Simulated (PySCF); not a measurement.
**SiGeH7NO**

SiGeH7NO is a small molecule, neutral, singlet. The structure, one conformer, was relaxed in the gas phase by PBE0-D3(BJ)/def2-SVP. No frequency run checks that it is a minimum.

SMILES: N[SiH2][O][GeH3]

```
atom   x (Å)   y (Å)   z (Å)
 Ge1   0.274   0.494   1.818
  O2  -0.971   0.403   0.551
 Si3  -0.793   0.132  -1.081
  N4   0.456  -0.985  -1.471
  H5   1.474   1.315   1.301
  H6  -0.392   1.189   3.015
  H7   0.724  -0.931   2.189
  H8  -0.423   1.402  -1.774
  H9  -2.111  -0.384  -1.543
 H10   0.403  -1.977  -1.278
 H11   1.391  -0.688  -1.716
```

Shieldings: GIAO PBE0/pcSseg-2. Shifts are against computed references at the same level: H TMS (σ 31.24 ppm), Si TMS (σ 341.3 ppm). Core levels by delta-SCF with SCAN, pcX-2 on the ionised atom and pcseg-1 elsewhere, spin-free X2C (2p3/2 is the spin-free 2p value less a third of a first-order spin-orbit splitting); from the vacuum level, for chosen atoms.

Problem. Give the shieldings and core levels atom by atom.

Solution. 
```csv
atoms,bonded to,σ (ppm),δ (ppm),core level (eV)
Ge1,1 O + 3 H,1435.3,-,-
O2,1 Ge + 1 Si,282.6,-,1s 537.09
Si3,1 N + 1 O + 2 H,376.6,-35.3,2p3/2 107.19
N4,1 Si + 2 H,227.6,-,1s 404.72
H5 H6 H7,1 Ge,26.17,5.08,-
H8,1 Si,26.42,4.83,-
H9,1 Si,26.27,4.97,-
H10,1 N,29.99,1.26,-
H11,1 N,29.77,1.48,-
```

Values are those of this one static structure, with the three H of a rotating XH3 group averaged; atoms that internal rotation interchanges would show their mean in an NMR spectrum.

Problem. By CAM-B3LYP/def2-SVPD (TDDFT singlets, Tamm-Dancoff triplets, ionisation by delta-SCF), where does absorption start, and what does vertical ionisation take?

Solution. The lowest singlet lies at 6.64 eV (f 0.055), the strongest of the first 6 at 7.69 eV (f 0.063), the lowest triplet at 6.23 eV; vertical ionisation takes 10.02 eV.

Shieldings and excitations lack spin-orbit coupling, which matters at and next to atoms heavier than Zn.

Cost: 3 timed runs behind this (inputs of 11 atoms) took 46 s to 2.6 min of wall time each, on one thread of Intel Xeon Platinum 8259CL. Of these: PBE0/pcSseg-2 NMR shielding, 1.7 min; TDDFT CAM-B3LYP/def2-SVPD, 2.6 min. The times give a sense of scale, and aren't a controlled comparison. The hosts were shared with other jobs, which can slow a run.
